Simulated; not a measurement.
cis-Cr(phosphinine)2(CO)4 (C14H10CrO4P2), relaxed as a singlet with RKS PBE-D4/def2-SVP, starting from the GFN2-xTB geometry. Force threshold 0.03 eV/Å.

The restricted singlet is unstable towards broken spin symmetry in Hartree–Fock (as tested in another run); at PBE-D4/def2-SVP this wasn't settled.

Start:

```csv
atom,x (Å),y (Å),z (Å)
C1,-0.193,-1.047,-3.336
C2,-1.319,-1.446,-4.026
C3,-2.600,-1.426,-3.491
C4,-2.866,-0.999,-2.199
C5,-1.896,-0.554,-1.322
C6,3.229,0.669,0.481
C7,-0.438,-0.559,2.556
C8,-0.954,-0.241,3.797
C9,-0.894,1.027,4.355
C10,-0.303,2.104,3.710
C11,0.281,2.024,2.462
C12,2.868,-0.088,-1.815
C13,1.647,1.980,-0.961
C14,2.079,-1.568,0.073
Cr15,1.700,0.192,-0.423
O16,4.244,0.945,0.952
O17,3.705,-0.230,-2.597
O18,1.843,3.055,-1.323
O19,2.514,-2.605,0.320
P20,-0.211,-0.461,-1.710
P21,0.352,0.577,1.516
H22,0.772,-1.094,-3.827
H23,-1.199,-1.797,-5.043
H24,-3.423,-1.758,-4.106
H25,-3.894,-1.016,-1.859
H26,-2.193,-0.236,-0.328
H27,-0.528,-1.577,2.195
H28,-1.429,-1.028,4.370
H29,-1.322,1.182,5.335
H30,-0.295,3.059,4.218
H31,0.722,2.914,2.028
```

| step | energy (eV) | largest force component (eV/Å) | SCF passes |
| --- | --- | --- | --- |
| 1 | -69804.9506 | 1.524 | 29 |
| 2 | -69805.2704 | 1.001 | 31 |
| 3 | -69805.3201 | 1.045 | 24 |
| 4 | -69805.3634 | 0.634 | 24 |
| 5 | -69805.4063 | 0.456 | 23 |
| 6 | -69805.4191 | 0.500 | 24 |
| 7 | -69805.4236 | 0.261 | 24 |
| 8 | -69805.4256 | 0.055 | 24 |
| 9 | -69805.4267 | 0.113 | 24 |
| 10 | -69805.4279 | 0.118 | 23 |
| 11 | -69805.4292 | 0.066 | 25 |
| 12 | -69805.4302 | 0.011 | 24 |
| 13 | -69805.4314 | 0.031 | 23 |
| 14 (rejected) | -69805.4293 | 0.152 | 23 |
| 15 | -69805.4324 | 0.040 | 23 |
| 16 | -69805.4325 | 0.072 | 23 |
| 17 | -69805.4333 | 0.067 | 25 |
| 18 | -69805.4337 | 0.059 | 26 |
| 19 | -69805.4342 | 0.038 | 24 |
| 20 | -69805.4343 | 0.057 | 22 |
| 21 | -69805.4348 | 0.019 | 24 |

Force components are those of the run's own axes.

End:

| atom | x (Å) | y (Å) | z (Å) |
| --- | --- | --- | --- |
| C1 | -0.1169 | -1.0385 | -3.2008 |
| C2 | -1.3285 | -1.3184 | -3.8431 |
| C3 | -2.5915 | -1.1243 | -3.2569 |
| C4 | -2.7527 | -0.6242 | -1.9535 |
| C5 | -1.6890 | -0.2736 | -1.1134 |
| C6 | 3.4528 | 0.5118 | 0.5116 |
| C7 | 0.0823 | -0.7187 | 2.6461 |
| C8 | -0.7035 | -0.3829 | 3.7544 |
| C9 | -1.1368 | 0.9233 | 4.0440 |
| C10 | -0.8148 | 2.0262 | 3.2327 |
| C11 | -0.0410 | 1.9427 | 2.0696 |
| C12 | 2.8565 | -0.1981 | -1.9456 |
| C13 | 1.6589 | 1.9162 | -0.8280 |
| C14 | 2.0537 | -1.7002 | 0.1041 |
| Cr15 | 1.8860 | 0.1018 | -0.3987 |
| O16 | 4.4435 | 0.7667 | 1.0669 |
| O17 | 3.4642 | -0.3933 | -2.9219 |
| O18 | 1.5195 | 3.0457 | -1.0734 |
| O19 | 2.1567 | -2.8127 | 0.4315 |
| P20 | -0.0197 | -0.4123 | -1.5815 |
| P21 | 0.6347 | 0.4502 | 1.4797 |
| H22 | 0.8327 | -1.2140 | -3.7303 |
| H23 | -1.2873 | -1.7138 | -4.8719 |
| H24 | -3.4895 | -1.3730 | -3.8422 |
| H25 | -3.7783 | -0.4995 | -1.5670 |
| H26 | -1.8988 | 0.1115 | -0.1026 |
| H27 | 0.3833 | -1.7669 | 2.4904 |
| H28 | -0.9994 | -1.1940 | 4.4412 |
| H29 | -1.7519 | 1.0889 | 4.9411 |
| H30 | -1.1935 | 3.0189 | 3.5293 |
| H31 | 0.1684 | 2.8549 | 1.4882 |

By distances, no bond broke or formed. The bond that changes most is Cr15–P21, from 2.39 to 2.28 Å (atoms count from 1).

The force fell under the threshold at step 12, but the optimiser went on and released 0.005 eV more. No frequencies were taken in this run, so the end may be a saddle point.

Hardware: 2 threads of AMD EPYC 7R13 on a shared host and a share (18 GiB) of an NVIDIA H100 80GB HBM3. Wall time 65 s, peak host memory 1.1 GiB.
